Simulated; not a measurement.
```yaml
crystal:
  periodic: [true, true, true]
  atoms:
    - {symbol: O, position_ang: [-0.971342, -0.046963, 1.301263]}
    - {symbol: Sn, position_ang: [-0.012600, 0.040747, -0.385517]}
    - {symbol: O, position_ang: [1.542298, -1.082654, -0.136581]}
    - {symbol: Br, position_ang: [-1.304476, -0.850879, -2.253781]}
    - {symbol: Br, position_ang: [0.591467, 2.372312, -0.852453]}
    - {symbol: H, position_ang: [-1.500362, 0.735010, 1.483555]}
    - {symbol: H, position_ang: [1.716215, -1.235573, 0.798015]}
basis:
  gaussian: {orbitals: ANO-RCC-VTZP}
hamiltonian: {xc: {name: B2PLYP}}
accuracy: high
scf: {lower_state_search: off}
output: {forces: true}
```

```sh
$ dft run in.yaml --threads 4 --pin off --events-out ev --progress --plain --max-ram 11315MiB
```

Question: How does the program answer? (Best estimate.)

Answer: The calculation gave: The input was rejected before any iteration.
```
Error: YAML parse error: error: line 2 column 3: crystal: missing field `lattice` (a structure is typed as `lattice` and `atoms`, a molecule's as `atoms` in Å alone, or read from a run's directory, `checkpoint`)
 --> <input>:2:3
1 | crystal:
2 |   periodic: [true, true, true]
3 |   atoms:
4 |     - {symbol: O, position_ang: [-0.971342, -0.046963, 1.301263]}
```
